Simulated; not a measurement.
`C[SiH](O)[SiH2]O` + HCl → `C[SiH](O)Cl` + silanol  (cleavage of the Si–Si bond)

Gas-phase electronic energies from the program, PBE0-D4/def2-TZVP geometries. CCSD(T)/CBS adds triple-zeta CCSD(T) − MP2 to the extrapolated MP2 energy (def2 sets, frozen cores). This one scheme is used for every species. DFT in def2-TZVPP. B3LYP here is the variant with VWN-RPA as its local correlation; programs differ in this. One conformer a species, not always the lowest.

| level | ΔE (kcal/mol) | difference from CCSD(T)/CBS |
| --- | --- | --- |
| PBE-D4 | -26.3 | 4.3 |
| r2SCAN-D4 | -30.2 | 0.4 |
| PBE0-D4 | -28.0 | 2.6 |
| B3LYP-D4 | -29.6 | 1.0 |
| ωB97X-V | -30.1 | 0.5 |
| ωB97M-V | -31.6 | -1.0 |
| B2PLYP | -31.6 | -1.0 |
| r2SCAN | -30.5 | 0.1 |
| B3LYP | -30.8 | -0.2 |
| SCS-MP2/def2-TZVPP | -32.6 | -2.0 |
| CCSD/def2-TZVPP | -30.6 | 0.0 |
| CCSD(T)/def2-TZVPP | -30.0 | 0.6 |
| HF/def2-QZVPP | -36.0 | -5.4 |
| MP2/def2-QZVPP | -33.0 | -2.4 |
| SCS-MP2/def2-QZVPP | -33.0 | -2.4 |
| HF/CBS(def2) | -36.0 | -5.4 |
| CCSD(T)/CBS | -30.6 | 0 |

Largest T1 diagnostic among the species: 0.012.

From PBE to PBE0 (25 % exact exchange), in def2-TZVPP and without D4, ΔE moves by −1.7 kcal/mol. The D4 term adds +1.2 kcal/mol with B3LYP and +0.8 kcal/mol with PBE0; it sums over pairs of atoms, weighted by their polarisabilities, and B3LYP, whose exchange is more repulsive, gets the larger term.

CCSD(T)/CBS has its own doubt, a few kJ/mol and more with outer-core shells, so smaller differences from it don't rank the levels.

Wall times of runs on species here (2 to 13 atoms): CCSD(T)/def2-QZVPP single point, 0.95 s on 2 threads; r2SCAN-D4/def2-TZVPP single point (4 runs), 0.6 to 7 s each on 2 to 4 threads; wB97M-V/def2-TZVPP single point (4 runs), 0.8 to 17 s each on 2 to 4 threads; CCSD(T)/def2-TZVPP single point (4 runs), 0.25 s to 4.4 min each on 2 to 4 threads. The processor was Arm Neoverse V2 (where recorded). Some hosts were shared, so the times are rough. The program was a development build.
